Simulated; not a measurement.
C$_{2}$H$_{7}$OSi, charge +1, singlet, at a GFN2-xTB geometry (a state made from the parent by changing its charge); CASSCF(2,3)/STO-3G.

The input:
Input:
```yaml
crystal:
  periodic: [false, false, false]
  atoms:
    - {symbol: C, position_ang: [1.68399275, -0.75627949, 0.18662392]}
    - {symbol: Si, position_ang: [-0.01381638, 0.00313002, -0.00052873]}
    - {symbol: C, position_ang: [-1.71508915, -0.72275243, 0.29665424]}
    - {symbol: O, position_ang: [0.12122389, 1.49745351, -0.49249098]}
    - {symbol: H, position_ang: [1.86753765, -1.08765356, 1.20863016]}
    - {symbol: H, position_ang: [1.80838456, -1.62955485, -0.45361907]}
    - {symbol: H, position_ang: [2.45673801, -0.03061478, -0.07744533]}
    - {symbol: H, position_ang: [-2.32074442, -0.70398800, -0.61195803]}
    - {symbol: H, position_ang: [-2.26136387, -0.16000297, 1.05668296]}
    - {symbol: H, position_ang: [-1.67002799, -1.75793249, 0.63252440]}
    - {symbol: H, position_ang: [-0.47030742, 2.22048985, -0.70715399]}
basis:
  gaussian:
    orbitals: STO-3G
hamiltonian:
  xc: hf
total_charge: 1
magnetization: {spin_polarized: false}
correlation: {active_space: {window: {electrons: 2, orbitals: 3}}}
```

Q: Predict the main parts of the log of this run.

A: 
```
Functional definition: HF
403 factors; integrals over basis functions are off by at most 3.9e-5 eV
mean field evaluation 1: about -11921.2521 eV, gradient 2.6e1 eV
mean field evaluation 2: about -11921.3427 eV, gradient 2.6e1 eV
mean field evaluation 4: about -11923.7897 eV, gradient 1.6e0 eV
mean field evaluation 8: about -11923.8002 eV, gradient 1.4e-5 eV
mean field -11923.80016895 eV, -438.1915739668 hartree, gradient 1.7e-6 eV, S^2 0.000000; 0 other end points of the search recorded, 0 dependent functions left out
reference -11923.80016895 eV, -438.1915739668 hartree; 20, 20 occupied and 11, 11 virtual orbitals, 403 factors
state -11924.26532152 eV, -438.2086680086 hartree
2 active orbitals were swapped for others, from the solution at -11924.10741942 eV, -438.2028652133 hartree to that at -11924.22995154 eV, -438.2073681856 hartree; typed "places" are swapped only where nearly empty or full, and so, without "given_window_search", are "orbital_numbers", "shells" and a window whose orbitals a file names under [Active]
2 active orbitals were swapped for others, from the solution at -11924.22995154 eV, -438.2073681856 hartree to that at -11924.26532152 eV, -438.2086680086 hartree; typed "places" are swapped only where nearly empty or full, and so, without "given_window_search", are "orbital_numbers", "shells" and a window whose orbitals a file names under [Active]
Total energy: -11924.26532152 eV, -438.2086680086 hartree
```
